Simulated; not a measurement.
Results of a calculation; reference values are marked as such.
Problem. The table gives one normalised radial function P(r) = r R(r) of Th- in [Rn] 6d3 7s2 (r in bohr). Code: a radial shooting solver on a logarithmic mesh with Libxc functionals. Model: scalar-relativistic Kohn-Sham, PBE, spin-polarised, spherical densities, finite nucleus; open shells are filled with parallel spins first (spin-orbit coupling, left out, can overturn this in heavy ions); Fermi nuclear charge, rms radius 5.7848 fm; hard spherical wall at 1.5 bohr.

| r | P |
|---|---|
| 0.001725 | 0.1659 |
| 0.00221 | 0.1890 |
| 0.002855 | 0.2120 |
| 0.003659 | 0.2311 |
| 0.004689 | 0.2432 |
| 0.006057 | 0.2429 |
| 0.007762 | 0.2235 |
| 0.009947 | 0.1781 |
| 0.01285 | 0.0975 |
| 0.01646 | -0.0141 |
| 0.0211 | -0.1491 |
| 0.02725 | -0.2847 |
| 0.03493 | -0.3644 |
| 0.04476 | -0.3342 |
| 0.05781 | -0.1455 |
| 0.07409 | 0.1608 |
| 0.09494 | 0.4483 |
| 0.1226 | 0.4934 |
| 0.1572 | 0.1508 |
| 0.2014 | -0.4136 |
| 0.2601 | -0.7264 |
| 0.3334 | -0.3509 |
| 0.4272 | 0.5045 |
| 0.5518 | 1.0477 |
| 0.7071 | 0.5411 |
| 0.9062 | -0.7201 |
| 1.171 | -1.3838 |
| 1.5 | 0.0000 |

Which n and l does it have? It may be an empty orbital.

Solution. n = 6, l = 0: the number of nodes gives n - l - 1 = 5, the rise at small r (about r^(l+1), flatter next to the nucleus through relativity) gives l, and the extent must fit the shell. The curve is that of 6s up; the table hardly tells the two spins apart. 6s up: eigenvalue 232.88 eV, 5 radial nodes at r = 0.0160, 0.0655, 0.168, 0.371, 0.792 bohr, <r> = 0.942 bohr, 90 % of the charge inside 1.28 bohr.

Cost: the run behind this took 0.27 s of wall time on one thread (processor not recorded).
